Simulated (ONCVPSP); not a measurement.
How hard is this thorium (Th) ONCV potential?

- Element: Th (Z = 90)
- Generator: ONCVPSP 4.0.1
- Type: optimised norm-conserving Vanderbilt (ONCV)
- Functional: PBE
- Relativity: scalar-relativistic
- Frozen core: [Xe] 4f14 5d10
- Valence charge: 12
- Reference configuration: 6s2 6p6 6d2 (charge +2)
- Partial waves: 6s: rc 2.45 bohr, ncon 4, nbas 7, qcut 5.4 1/bohr, local; 6p: rc 2.70 bohr, ncon 4, nbas 8, qcut 5.8 1/bohr, 2 projectors, debl 1.6 Ha; 6d: rc 2.45 bohr, ncon 4, nbas 8, qcut 3.8 1/bohr, 2 projectors, debl 2.6 Ha; f scattering state at 0.23 Ha: rc 2.80 bohr, ncon 3, nbas 6, qcut 3.4 1/bohr, 2 projectors, debl 0.9 Ha
- Local potential: the s channel
- Core correction: Teter function, fcfact 4, rcfact 1.6

In the f channel the program set the typed energies aside and used -0.611, 0.289 Ha.

Task: For each optimised wave give the share of its norm inside rc, the residual kinetic energy above qcut (Ha) and the cutoffs (Ha) for errors of 10, 1, 0.1 and 0.01 mHa per electron.

Result:

```tsv
wave	norm inside rc	residual KE	10 mHa	1 mHa	0.1 mHa	0.01 mHa
6s	0.957	6.1e-07	7.3	9.7	11.4	13.1
6p	0.907	3.3e-08	5.0	9.3	11.7	13.3
p projector 2	0.112	2.4e-07	4.1	9.8	12.4	14.2
6d	0.423	1.5e-04	3.2	4.3	9.5	35.0
d projector 2	0.123	3.4e-03	5.6	9.1	26.1	44.8
f projector 1	0.939	2.0e-01	20.0	37.8	79.4	not reached
f projector 2	0.125	1.7e-01	12.2	24.5	31.4	48.1
```

The occupied waves need 9.7 Ha and 12 Ha for 1 and 0.1 mHa. The cutoffs count occupied waves only; projector 1 of the f channel, the hardest unoccupied one, needs 38 Ha at the loose tolerance. Its largest configuration-test error is +1771 meV.

The ONCVPSP run behind this needed 5.4 s of wall time on one thread (processor not recorded).
